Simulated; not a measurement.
Species: Rn24+. Configuration: [Kr] 4d10 4f14 5s2 (the NIST ground configuration). Method: scalar-relativistic Kohn-Sham, PBE, spin-polarised, spherical densities, finite nucleus; Fermi nuclear charge, rms radius 5.6915 fm; computed with a radial shooting solver on a logarithmic mesh with Libxc functionals.

Unscreened Slater integrals over Kohn-Sham orbitals (eV). They are taken over the spin-up orbitals.

integral,value
"F0(5s,5s)",34.715
"F0(5s,4f)",41.505
"G3(5s,4f)",5.0946
"F0(5s,4d)",41.509
"G2(5s,4d)",4.8877
"F0(5s,4p)",41.793
"G1(5s,4p)",3.9656
"F0(4f,4f)",63.221
"F2(4f,4f)",32.576
"F4(4f,4f)",21.024
"F6(4f,4f)",15.306
"F0(4f,4d)",62.372
"F2(4f,4d)",31.134
"F4(4f,4d)",20.207
"G1(4f,4d)",34.443
"G3(4f,4d)",22.816
"G5(4f,4d)",16.481
"F0(4f,4p)",63.484
"F2(4f,4p)",32.158
"G2(4f,4p)",27.162
"G4(4f,4p)",19.368
"F0(4d,4d)",62.350
"F2(4d,4d)",31.848
"F4(4d,4d)",21.498
"F0(4d,4p)",63.371
"F2(4d,4p)",32.604
"G1(4d,4p)",41.107
"G3(4d,4p)",26.016
"F0(4p,4p)",64.559
"F2(4p,4p)",33.758

Run time: the calculation behind this took 0.24 s (wall time) on one thread (processor not recorded).
